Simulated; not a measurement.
Reactions of `[SeH][CH]1[CH2][GeH2]1`.

Isolated molecules relaxed with PBE0-D4/def2-TZVP; ΔE leaves out vibrations. CCSD(T)/CBS adds triple-zeta CCSD(T) − MP2 to the extrapolated MP2 energy (def2 sets, frozen cores). This one scheme is used for every species. For Ga, Ge, Se outer-core shells are correlated without core-valence functions, which leaves a few kJ/mol of doubt a bond. Scalar relativity is left out up to krypton. Each species was taken in one conformer, which may not be the lowest. Close contacts that the SMILES don't draw, and that count in the energies: Se···B 2.25 Å in `B[SiH](F)[SeH]`.

```json
{"reaction": "`[SeH][CH]1[CH2][GeH2]1` + `F[SiH2]O[SiH3]` → `F[SiH]([SeH])O[SiH3]` + `[CH2]1[CH2][GeH2]1`", "CCSD(T)/CBS(def2) (kcal/mol)": "-25.5"}
{"reaction": "`[SeH][CH]1[CH2][GeH2]1` + `B[SiH2]F` → `B[SiH](F)[SeH]` + `[CH2]1[CH2][GeH2]1`", "CCSD(T)/CBS(def2) (kcal/mol)": "-29.9"}
{"reaction": "`[SeH][CH]1[CH2][GeH2]1` + `CBC` → `CB(C)[SeH]` + `[CH2]1[CH2][GeH2]1`", "CCSD(T)/CBS(def2) (kcal/mol)": "-31.2"}
{"reaction": "`[SeH][CH]1[CH2][GeH2]1` + CH₄ → `C[CH]1[CH2][GeH2]1` + H₂Se", "CCSD(T)/CBS(def2) (kcal/mol)": "?"}
{"reaction": "`[SeH][CH]1[CH2][GeH2]1` + `[GaH3]` → `[GaH2][SeH]` + `[CH2]1[CH2][GeH2]1`", "CCSD(T)/CBS(def2) (kcal/mol)": "-39.1"}
```

(1) Fill in the missing values. (An estimate is asked.)

Largest T1 diagnostic: 0.013, for `[GaH3]`.

Answers

(1) The calculation gave: `[SeH][CH]1[CH2][GeH2]1` + CH₄ → `C[CH]1[CH2][GeH2]1` + H₂Se: +1.3 kcal/mol.

Wall-clock times of runs on species here (3 to 12 atoms): PBE0-D4/def2-TZVP relaxation (13 runs), 0.85 s to 2.9 min each; PBE0-D4/def2-TZVP vibrational analysis (10 runs), 1.7 s to 2.3 min each. They ran on 2 to 4 threads of various AMD EPYC, Arm Neoverse and Intel Xeon processors (where recorded). Some hosts were shared, and the program was a development build.
